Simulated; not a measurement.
Reaction (redistribution): `C[CH2][Ga]([F])[F]` + `C#CO[SiH3]` → `C#[C][Ga]([F])[F]` + `CCO[SiH3]`

Computed with an electronic-structure code on PBE0-D4/def2-TZVP structures; ΔE is electronic, products minus reactants. CBS: MP2 limit from def2 TZ/QZ plus the TZ coupled-cluster correction, frozen cores. DFT in def2-TZVPP. HSE06 is defined as in plane-wave codes. For Ga outer-core shells are correlated without core-valence functions, which leaves a few kJ/mol of doubt a bond. Scalar relativity is left out up to krypton. Each species was taken in one conformer, which may not be the lowest.

```json
{"level": "LDA (SPW92)", "ΔE (kcal/mol)": "-3.8", "difference from CCSD(T)/CBS": "7.4"}
{"level": "PBE-D4", "ΔE (kcal/mol)": "-5.8", "difference from CCSD(T)/CBS": "5.4"}
{"level": "B97M-V", "ΔE (kcal/mol)": "-10.5", "difference from CCSD(T)/CBS": "0.7"}
{"level": "r2SCANh-D4", "ΔE (kcal/mol)": "-9.0", "difference from CCSD(T)/CBS": "2.2"}
{"level": "HSE06-D4", "ΔE (kcal/mol)": "-7.4", "difference from CCSD(T)/CBS": "3.8"}
{"level": "BHLYP-D4", "ΔE (kcal/mol)": "-10.6", "difference from CCSD(T)/CBS": "0.6"}
{"level": "CAM-B3LYP-D4", "ΔE (kcal/mol)": "-9.3", "difference from CCSD(T)/CBS": "1.9"}
{"level": "ωB97M-V", "ΔE (kcal/mol)": "-10.0", "difference from CCSD(T)/CBS": "1.2"}
{"level": "PBE", "ΔE (kcal/mol)": "-5.9", "difference from CCSD(T)/CBS": "5.3"}
{"level": "revPBE", "ΔE (kcal/mol)": "-6.4", "difference from CCSD(T)/CBS": "4.8"}
{"level": "PBE0", "ΔE (kcal/mol)": "-7.4", "difference from CCSD(T)/CBS": "3.8"}
{"level": "r2SCANh", "ΔE (kcal/mol)": "-9.0", "difference from CCSD(T)/CBS": "2.2"}
{"level": "r2SCAN0", "ΔE (kcal/mol)": "-9.2", "difference from CCSD(T)/CBS": "2.0"}
{"level": "CCSD/def2-SVP", "ΔE (kcal/mol)": "-12.4", "difference from CCSD(T)/CBS": "-1.2"}
{"level": "CCSD/def2-TZVPP", "ΔE (kcal/mol)": "-13.2", "difference from CCSD(T)/CBS": "-2.0"}
{"level": "CCSD(T)/def2-TZVPP", "ΔE (kcal/mol)": "-13.0", "difference from CCSD(T)/CBS": "-1.8"}
{"level": "CCSD(T)/CBS", "ΔE (kcal/mol)": "-11.2", "difference from CCSD(T)/CBS": "0"}
```

Largest T1 diagnostic among the species: 0.015.

From BLYP to BHLYP (50 % exact exchange), in def2-TZVPP and without D4, ΔE moves by −3.3 kcal/mol. In def2-TZVPP, CCSD(T) changes the Hartree–Fock value by +2.0 kcal/mol (the triples alone add +0.2 kcal/mol) and MP2 changes it by +2.7 kcal/mol.

CCSD(T)/CBS has its own doubt, a few kJ/mol and more with outer-core shells, so smaller differences from it don't rank the levels.

Wall times of runs on species here (6 to 12 atoms): PBE-D4/def2-TZVPP single point (4 runs), 1.6 to 2.6 s each; BHLYP-D4/def2-TZVPP single point (4 runs), 2.3 to 3.3 s each; B3LYP-D4/def2-TZVPP single point (4 runs), 2.6 to 4.7 s each; B97M-V/def2-TZVPP single point (4 runs), 6 to 11 s each; PBE0-D4/def2-TZVP relaxation (4 runs), 17 to 52 s each; PBE0-D4/def2-TZVP vibrational analysis (4 runs), 70 s to 2.6 min each. They ran on 2 to 4 threads of Arm Neoverse V1 or Arm Neoverse V2 (where recorded). Some hosts were shared, so the times are rough. The program was a development build.
